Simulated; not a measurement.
Cu(NCMe)(NH2) (C2H5CuN2). Charge 0, multiplicity 1. Geometry relaxed at PBE-D4/def2-SVP.

```
atom   x (Å)   y (Å)   z (Å)
 Cu1   0.935   0.384  -1.420
  N2  -0.032  -0.113   0.026
  C3  -0.664  -0.406   0.973
  C4  -1.438  -0.764   2.146
  H5  -1.576  -1.864   2.208
  H6  -2.439  -0.287   2.110
  H7  -0.924  -0.423   3.069
  N8   1.911   0.783  -2.901
  H9   1.426   1.438  -3.534
 H10   2.802   1.252  -2.676
```

The relaxation made no stability test and no search for a lower SCF solution.

Task: Estimate the harmonic wavenumbers at RKS PBE-D4/def2-SVP (unscaled). Is this a minimum?

Result: 69, 71, 76, 203, 205, 345, 379, 389, 462, 635, 717, 979, 983, 984, 1330, 1379, 1383, 1485, 2275, 2969, 3058, 3066, 3375, 3458 cm⁻¹. Yes, no mode is imaginary beyond noise. Zero-point energy 181.1 kJ/mol. Hardware: 4 threads of Arm Neoverse V1 on a shared host. Wall time 47 s.
